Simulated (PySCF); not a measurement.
Spinor energies of Rn⁷⁰⁺ (radon, charge +70)

Start: [Ne] 3s2 3p4; 3p1/2 filled at m_j = -1/2, +1/2; 3p3/2 filled at m_j = +1/2, +3/2. Calculated with PySCF 2.14 in an even-tempered Gaussian basis (17 s from 25 bohr⁻², ratio 2.4; 15 p from 33 bohr⁻², ratio 2.4; 4 d from 110 bohr⁻², ratio 2.6; 4 f from 170 bohr⁻², ratio 2.6): generalised Hartree-Fock with the X2C-1e Hamiltonian and a Gaussian nucleus; one run each with spin-orbit coupling (SO) switched off, then screened by Boettger's factors.

| spinor shell | electrons | ε, spin-free (eV) | ε, screened SO (eV) | weight of nominal j (screened SO) | rms radius, screened SO (bohr) |
| --- | --- | --- | --- | --- | --- |
| 1s1/2 | 2 | -105078.6 | -105016.8 | 1.000 | 0.0169 |
| 2s1/2 | 2 | -24041.2 | -24018.6 | 1.000 | 0.0675 |
| 2p1/2 | 2 | -21323.2 | -23368.4 | 1.000 | 0.0568 |
| 3s1/2 | 2 | -9562.7 | -9554.7 | 1.000 | 0.163 |
| 3p1/2 | 2 | -8781.7 | -9310.5 | 1.000 | 0.154 |
| 3p3/2 | 2 | -8781.7 | -8572.4 | 1.000 | 0.168 |

(1) Where does 2p3/2 lie, and what is the 2p spin-orbit splitting (screened SO)?

```csv
quantity,spin-free,screened SO
E (hartree),-17562.89835,-17628.32903
M_J,2,2
⟨J²⟩,6.000,6.001
⟨L²⟩,2.000,3.363
⟨S²⟩,2.000,1.428
```

Each row is a mean over spinors that exchange with the open shell spreads, by up to 46.255 eV (3s1/2).

Breit and QED terms are absent; they matter most for the inner s and p1/2 levels.

Densities and radii are taken from the X2C orbitals without a picture-change correction, which distorts them close to the nucleus.

Without spin-orbit coupling the j labels of p, d and f shells carry no meaning; the spin-free column gives the mean over the occupied spinors of each nl shell.

Results:

(1) At -20548.3 eV, 2820.1 eV above 2p1/2.

Of two timed runs behind this, the shorter took 3.9 s of wall time and the longer 7.2 s, on one thread of Arm Neoverse V2. The hosts were shared with other jobs. Work shared with other runs, such as the integrals, isn't counted.
